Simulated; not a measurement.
Reactions of `BC=C(C)O`.

Gas-phase electronic energies from the program, PBE0-D4/def2-TZVP geometries. CCSD(T)/CBS adds triple-zeta CCSD(T) − MP2 to the extrapolated MP2 energy (def2 sets, frozen cores). This one scheme is used for every species. Double bonds are as drawn, so ΔE can hold a change between cis and trans. Functionals use def2-TZVPP. For Br, Ga, Ge outer-core shells are correlated without core-valence functions, which leaves a few kJ/mol of doubt a bond. Scalar relativity is left out up to krypton. One conformer a species, not always the lowest.

```
                                                                   reaction  r2SCAN-D4 (kcal/mol)  CCSD/CBS(def2) (kcal/mol)  ωB97M-V (kcal/mol)  CCSD(T)/CBS(def2) (kcal/mol)
                     `B/C=C(\C)O` + `[OH][GeH3]` → `B[O][GeH3]` + `C=C(C)O`                 -22.5                      -25.2               -24.4                         -24.6
                            `B/C=C(\C)O` + `NB(F)S` → `CNB(F)S` + `B/C=C/O`                  11.3                       10.3                10.7                          10.6
                                `B/C=C(\C)O` + `CCBS` → `CCBSC` + `B/C=C/O`                   4.8                        4.6                 4.6                           4.5
                       `B/C=C(\C)O` + `O[SiH2]F` → `B[SiH](O)F` + `C=C(C)O`                  20.3                       17.3                19.3                          18.2
     `B/C=C(\C)O` + `C[SiH2][S][GaH2]` → `BS[SiH2]C` + `C/C(O)=[CH]/[GaH2]`                  10.9                       10.0                10.5                           9.6
                                   `B/C=C(\C)O` + HBr → `C/C(O)=C/Br` + BH₃                  24.7                       21.8                23.1                          21.9
                            `B/C=C(\C)O` + acetone → `BCC(C)=O` + `C=C(C)O`                  10.9                        8.3                 9.4                           9.0
                              `B/C=C(\C)O` + `N=C=O` → `BN=C=O` + `C=C(C)O`                 -14.6                      -16.9               -15.8                         -16.0
       `B/C=C(\C)O` + `[OH][GaH][CH]=S` → `[BH2][GaH][OH]` + `C/C(O)=C\C=S`                   8.2                       12.1                12.5                          11.8
`B/C=C(\C)O` + `C[SiH](C)[NH][GaH2]` → `BN[SiH](C)C` + `C/C(O)=[CH]/[GaH2]`                 -11.5                      -12.3               -12.8                         -12.2
```

Largest T1 diagnostic: 0.018, for `N=C=O`.

Wall-clock times of runs on species here (2 to 15 atoms): PBE0-D4/def2-TZVPP single point (26 runs), 0.4 to 6.5 s each on 2 to 4 threads, plus one NVIDIA H100 GPU for one of the runs; B97M-V/def2-TZVPP single point (20 runs), 1.1 to 15 s each on 2 to 4 threads, plus one NVIDIA H100 GPU for one of the runs; PBE0-D4/def2-TZVP relaxation (26 runs), 2 s to 2.6 min each on 2 to 4 threads, plus one NVIDIA H100 GPU for 2 of the runs; PBE0-D4/def2-TZVP vibrational analysis (20 runs), 3.5 s to 4.5 min each on 2 to 4 threads, plus one NVIDIA H100 GPU for 2 of the runs. They ran on various AMD EPYC, Arm Neoverse and Intel Xeon processors (where recorded). Some hosts and some GPUs were shared with other jobs. The program was a development build.
